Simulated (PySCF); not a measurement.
The PySCF input:
```python
from pyscf import gto, scf, dft, solvent

mol = gto.Mole()
mol.atom = '''
    B     0.000000    0.000000    0.000000
    H    -0.000000   -0.000000   -1.175394
    H     0.000000    0.000000    1.175394
'''
mol.basis = 'def2-svpd'
mol.charge = 1
mol.spin = 0
mol.verbose = 4
mol.build()

mf = dft.RKS(mol)
mf.xc = 'pbe'
mf = mf.PCM()
mf.with_solvent.method = 'IEF-PCM'
mf.with_solvent.eps = 19.264
mf.with_solvent.vdw_scale = 1.4
mf.kernel()
```

### Question
Estimate the HOMO energy that PBE/def2-SVPD, IEF-PCM(2-propanol) (PySCF) returns for this input.

### Answer
-13.90 eV

### Question
Predict the number of basis functions from PBE/def2-SVPD, IEF-PCM(2-propanol).

### Answer
36

### Question
What is the computed nuclear repulsion energy (PBE/def2-SVPD, IEF-PCM(2-propanol))?

### Answer
4.7272 Eh

### Question
What HOMO-LUMO gap does PBE/def2-SVPD, IEF-PCM(2-propanol) give?

### Answer
6.79 eV
